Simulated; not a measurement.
`C/C(Br)=C\F` and `C/[C]([GeH3])=C\F` differ in one atom or group.

PBE0-D4/def2-TZVP geometries, multiplicity 1.

Scalar relativity is left out up to krypton. Spin–orbit coupling is left out; it splits and shifts lone-pair levels of the heavy atoms by tenths of an eV.

```
                                        property  `C/C(Br)=C\F`
             HOMO energy (B3LYP/def2-TZVPP) / eV          -6.88
               LUMO energy (PBE/def2-TZVPP) / eV          -1.04
size of the dipole moment (B3LYP/def2-TZVPP) / D           0.51
             HOMO–LUMO gap (PBE/def2-TZVPP) / eV           4.84
             LUMO energy (B3LYP/def2-TZVPP) / eV          -0.27
            HOMO–LUMO gap (PBE0/def2-TZVPP) / eV           7.11
```

Give the same properties after the change, and the shifts. (Best estimate.)

The calculation gave: 
```
                                        property  `C/[C]([GeH3])=C\F`  shift
             HOMO energy (B3LYP/def2-TZVPP) / eV                -7.16  -0.28
               LUMO energy (PBE/def2-TZVPP) / eV                -0.81   0.23
size of the dipole moment (B3LYP/def2-TZVPP) / D                 0.82   0.31
             HOMO–LUMO gap (PBE/def2-TZVPP) / eV                 5.36   0.52
             LUMO energy (B3LYP/def2-TZVPP) / eV                -0.05   0.22
            HOMO–LUMO gap (PBE0/def2-TZVPP) / eV                 7.56   0.45
```

With PBE0 the HOMO falls by 0.27 eV and the LUMO rises by 0.18 eV, so the gap widens by about 0.45 eV. PBE moves the HOMO by -0.28 eV and ωB97M-V by -0.30 eV. Dipoles are sizes alone; their direction can turn.

B3LYP here is the variant with VWN-RPA as its local correlation; programs differ in this.

Positive LUMOs are unbound, so they and the gaps depend on the basis.

Wall-clock times of runs on species here (9 to 12 atoms): PBE0-D4/def2-TZVPP single point (2 runs), 2.9 to 4 s each; B97M-V/def2-TZVPP single point, 10 s; wB97M-V/def2-TZVPP single point (2 runs), 11 to 15 s each; PBE0-D4/def2-TZVP relaxation (2 runs), 24 to 83 s each; PBE0-D4/def2-TZVP vibrational analysis, 2.5 min. They ran on 4 threads of Arm Neoverse V1 (where recorded). Some hosts were shared, and the program was a development build.
